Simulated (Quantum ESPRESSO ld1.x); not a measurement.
Gd, configuration [Xe] 4f7 5d1 6s2.

Calculated with ld1.x of Quantum ESPRESSO 7.5: scalar-relativistic Kohn-Sham, PBEsol, spin-unpolarised, spherical densities, point nucleus.

Energy parts (eV):
part                     energy
total                 -306598.2
kinetic                329228.7
electron-nucleus      -748034.1
Hartree                118864.5
exchange-correlation    -6657.4

Orbitals (lengths in bohr, moments of r in powers of bohr; <r^-3> diverges for s and p1/2):
orbital  occ.  eigenvalue (eV)   <1/r>  <r^-3>
1s          2         -50084.0   71.64       -
2s          2         -8269.86   16.62       -
2p          6         -7359.93   15.52   11420
3s          2         -1833.15   6.097       -
3p          6         -1551.31   5.732    2395
3d         10         -1179.17   5.440   323.1
4s          2         -368.994   2.571       -
4p          6         -276.082   2.363   535.6
4d         10         -147.595   2.083   60.42
5s          2         -49.7657  0.9961       -
5p          6         -27.2752  0.8383   73.19
4f          7          -8.7323   1.522   8.096
6s          2          -4.1486  0.3160       -
5d          1          -2.5547  0.4724   2.868

The highest occupied level is 5d at -2.555 eV. Summed over all electrons, <r^2> = 82.27 bohr^2, which gives a Langevin (diamagnetic) susceptibility term of -65.2 x 10^-6 cm^3/mol. The density falls to 0.001 e/bohr^3 at r = 5.23 bohr.

Run on one thread of a shared host, so times are rough (Intel(R) Xeon(R) Processor @ 2.60GHz): 0.76 s of CPU time, 0.79 s wall, 31 iterations on 2097 mesh points.
